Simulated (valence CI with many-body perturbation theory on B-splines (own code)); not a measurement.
## Fr⁸²⁺: key properties

Level of theory: configuration interaction combined with many-body perturbation theory (CI+MBPT): three valence electrons over a frozen Dirac-Fock core [He], a basis of 11 s, 11 p, 9 d, 7 f, 5 g, 2 h, 1 i functions for each j, with the one-electron correlation potential Σ1, the two-electron term Σ2, the three-electron term Σ3, Breit, model QED; selected CI, second order for the rest (own B-spline code, finite nucleus).

The last digits are not significant, and no measured levels were compared; by estimate large intervals hold to a few tenths of a per cent, small ones and those within an open d or f shell to about a per cent.

Levels are named by their leading jj configuration (3d3/2^4 stands for four electrons in 3d with j = 3/2), which in mixed levels can hold well under half, so a name can repeat and another be missing.

Rates and lifetimes use the calculated energies. Strong lines usually hold to 10 to 20 %, long lifetimes can be off by a factor of two.

Question: What is the ground level?

Answer: (2s^2 2p1/2) J=1/2, composition 100 % 2s2.2p 2P°, g = 0.592.

Question: Among levels below 20894 eV, which E1 lines absorb most strongly from the ground level?

Answer: to (2s^2 3d3/2) J=3/2 at 0.07384 nm, f = 0.516; to (2s 2p1/2 2p3/2) J=3/2 at 0.3528 nm, f = 0.234; to (2s 2p1/2 3p1/2) J=3/2 at 0.07721 nm, f = 0.189.

Question: How well does LS coupling describe the low levels?

Answer: Among the lowest 20 levels the leading LS term, summed over configurations, holds 76 % on average. For single configurations the figures are 75 % in LS and 100 % in jj coupling. Terms mix most in the J = 1/2 level at 364 eV, where the leading one holds 47 %.

Question: Where does the other parity begin?

Answer: At (2s 2p1/2^2) J=1/2, 364 eV.

Question: What are the static dipole polarisabilities of the lowest levels?

Answer: (2s^2 2p1/2) J=1/2 6.51e-05 bohr³, of which the core gives 9.77e-08.

Question: What is the ionisation energy?

Answer: 27582 eV; NIST lists 27590 ± 170 eV (theoretical).

Question: Name the longest-lived excited levels whose lifetime is computed, and their main decay.

Answer: (2s 2p1/2 2p3/2) J=5/2 at 3418 eV lives 67.5 ps, mostly by E1 to (2s^2 2p3/2) J=3/2; (2s 2p1/2^2) J=1/2 at 364 eV lives 24.6 ps, mostly by E1 to (2s^2 2p1/2) J=1/2; (2s^2 2p3/2) J=3/2 at 3116 eV lives 2.54 ps, mostly by E1 to (2s 2p1/2^2) J=1/2.

Run time: the calculation behind this needed 78 s of wall time on one thread of Intel Xeon 6975P-C (Granite Rapids). The host was shared with other jobs, which can slow a run.
